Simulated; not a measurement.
Reactions of `CC(O)O`.

Isolated molecules relaxed with PBE0-D4/def2-TZVP; ΔE leaves out vibrations. CCSD(T)/CBS adds triple-zeta CCSD(T) − MP2 to the extrapolated MP2 energy (def2 sets, frozen cores). This one scheme is used for every species, atoms too. DFT in def2-TZVPP. Open shells (•) are unrestricted, without spin–orbit coupling. Spin–orbit coupling would lower the free atoms: a little for C, O. For Se outer-core shells are correlated without core-valence functions, so the limit isn't a true one: a few kJ/mol of doubt a bond, and 10 to 20 or more in all where bonds break to atoms. Scalar relativity is left out up to krypton. Each species was taken in one conformer, which may not be the lowest.

```csv
reaction,CCSD(T)/CBS(def2) (kJ/mol)
`CC(O)O` + `CCOCF` → `CCCOCF` + `OCO`,26
`CC(O)O` → `[CH2]` (triplet) + `OCO`,458
`CC(O)O` → `OCCO`,?
`CC(O)O` → 2 C• + 6 H• + 2 O•,3857
`CC(O)O` → `COCO`,?
`CC(O)O` + `C=N` → `C=NC(C)O` + H₂O,-16
`CC(O)O` + `N[SiH3]` → `OC(O)N[SiH3]` + CH₄,5
`CC(O)O` + H₂ → ethanol + H₂O,-55
`CC(O)O` + `[OH][Zn][SH]` → `C[S][Zn][OH]` + `OCO`,48
`CC(O)O` + H₂Se → `OC(O)[SeH]` + CH₄,?
```

Fill in the missing values. (Estimate.)

Computed: `CC(O)O` → `OCCO`: +47.9 kJ/mol; `CC(O)O` → `COCO`: +66.1 kJ/mol; `CC(O)O` + H₂Se → `OC(O)[SeH]` + CH₄: +27.5 kJ/mol.

Largest T1 diagnostic: 0.016, for `[OH][Zn][SH]`.

Wall-clock times of runs on species here: PBE0-D4/def2-TZVP relaxation (19 runs), 0.15 to 76 s each. They ran on 2 to 4 threads of various AMD EPYC, Arm Neoverse and Intel Xeon processors (where recorded), plus one NVIDIA H100 GPU for one of the runs. Some shared hosts and GPUs; development build.
